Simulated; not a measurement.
Program: an electronic-structure code. Geometries: PBE0-D4/def2-TZVP. ΔE: electronic, gas phase. CBS: MP2 limit from def2 TZ/QZ plus the TZ coupled-cluster correction, frozen cores. Functionals use def2-TZVPP. For Ga outer-core shells are correlated without core-valence functions, which leaves a few kJ/mol of doubt a bond. Scalar relativity is left out up to krypton. Each species was taken in one conformer, which may not be the lowest.

Consider the cleavage of the Si–Ga bond: `O=[CH][GaH][SiH3]` + `CO[Si](O)(O)O` → `CO[Si](O)(O)O[SiH3]` + `O=[CH][GaH2]`.

(1) Is it downhill or uphill in electronic energy at CCSD(T)/CBS, and by how much? (Estimate.)

(2) What do these levels give: PBE-D4, r2SCAN-D4, ωB97M-V, PBE, r2SCAN, PBE0, HF/def2-TZVPP, MP2/def2-TZVPP, CCSD(T)/def2-TZVPP, HF/def2-QZVPP, MP2/def2-QZVPP, SCS-MP2/def2-QZVPP? (Best estimate.)

Largest T1 diagnostic among the species: 0.017.

Answers

(1) The program gave: Downhill: ΔE = -88.1 kJ/mol.

(2) The program gave: PBE-D4 -64.0, r2SCAN-D4 -82.6, ωB97M-V -92.1, PBE -61.5, r2SCAN -81.5, PBE0 -71.9, HF/def2-TZVPP -118.4, MP2/def2-TZVPP -95.0, CCSD(T)/def2-TZVPP -89.5, HF/def2-QZVPP -121.8, MP2/def2-QZVPP -95.4, SCS-MP2/def2-QZVPP -101.0 kJ/mol.

From PBE to PBE0 (25 % exact exchange), in def2-TZVPP and without D4, ΔE moves by −10.4 kJ/mol. The D4 term adds −3.7 kJ/mol with B3LYP and −2.3 kJ/mol with PBE0; it sums over pairs of atoms, weighted by their polarisabilities, and B3LYP, whose exchange is more repulsive, gets the larger term. In def2-TZVPP, CCSD(T) changes the Hartree–Fock value by +28.9 kJ/mol (the triples alone add +3.9 kJ/mol) and MP2 changes it by +23.4 kJ/mol.

B3LYP here is the variant with VWN-RPA as its local correlation; programs differ in this.

Wall times of runs on species here (6 to 15 atoms): PBE-D4/def2-TZVPP single point (4 runs), 1.8 to 2.8 s each on 2 to 4 threads, plus one NVIDIA H100 GPU for one of the runs; PBE0-D4/def2-TZVP vibrational analysis (3 runs), 58 s to 3.2 min each on 2 to 4 threads. They ran on various AMD EPYC and Arm Neoverse processors. The hosts and some GPUs were shared, and the program was a development build.
